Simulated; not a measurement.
Reactions of C2H8BFSi (`CB[SiH](C)F`).

Gas-phase electronic energies from the program, PBE0-D4/def2-TZVP geometries. CCSD(T)/CBS adds triple-zeta CCSD(T) − MP2 to the extrapolated MP2 energy (def2 sets, frozen cores). This one scheme is used for every species. Functionals use def2-TZVPP. For Br, Se outer-core shells are correlated without core-valence functions, which leaves a few kJ/mol of doubt a bond. Scalar relativity is left out up to krypton. Each species was taken in one conformer, which may not be the lowest.

```
                                                                                   reaction  CCSD(T)/CBS(def2) (kJ/mol)
                                               `CB[SiH](C)F` + CH₃OH → `CO[SiH](C)F` + `BC`                           ?
                                               `CB[SiH](C)F` + CH₃NH₂ → `CBNC` + `C[SiH2]F`                        -179
`CB[SiH](C)F` + `C[C@@H]1[AlH][Si@H]1[SiH3]` → `C[SiH](F)B[SiH3]` + `C[C@H]1[AlH][Si@@H]1C`                          34
                                                 `CB[SiH](C)F` + HBr → `C[SiH](F)Br` + `BC`                        -132
                                             `CB[SiH](C)F` + `CNC` → `CBN(C)C` + `C[SiH2]F`                        -180
                                    `CB[SiH](C)F` + `[SiH3]Cl` → `C[SiH](F)[SiH2]Cl` + `BC`                           ?
                                                  `CB[SiH](C)F` + HCl → `CBCl` + `C[SiH2]F`                        -130
                           `CB[SiH](C)F` + `O[SiH2][SiH3]` → `CBO[SiH2][SiH3]` + `C[SiH2]F`                           ?
                                       `CB[SiH](C)F` + `OC=[Se]` → `CBOC=[Se]` + `C[SiH2]F`                        -155
                                                 `CB[SiH](C)F` + HCl → `C[SiH](F)Cl` + `BC`                        -136
```

(1) Fill in the missing values. (An estimate is asked.)

Largest T1 diagnostic: 0.017, for `CBOC=[Se]`.

Results:

(1) The calculation gave: `CB[SiH](C)F` + CH₃OH → `CO[SiH](C)F` + `BC`: -144.3 kJ/mol; `CB[SiH](C)F` + `[SiH3]Cl` → `C[SiH](F)[SiH2]Cl` + `BC`: -15.4 kJ/mol; `CB[SiH](C)F` + `O[SiH2][SiH3]` → `CBO[SiH2][SiH3]` + `C[SiH2]F`: -169.2 kJ/mol.

Wall times of runs on species here (2 to 15 atoms): PBE0-D4/def2-TZVPP single point (23 runs), 0.2 to 5.5 s each on 2 to 4 threads; PBE0-D4/def2-TZVP relaxation (23 runs), 0.65 s to 3.9 min each on 2 to 4 threads, plus one NVIDIA H100 GPU for one of the runs; CCSD(T)/def2-TZVPP single point (23 runs), 0.25 s to 18 min each on 2 to 4 threads, plus one NVIDIA H100 GPU for 3 of the runs; PBE0-D4/def2-TZVP vibrational analysis (19 runs), 1.5 s to 4.1 min each on 2 to 4 threads, plus one NVIDIA H100 GPU for one of the runs. They ran on various AMD EPYC, Arm Neoverse and Intel Xeon processors (where recorded). Some hosts and some GPUs were shared, and the program was a development build.
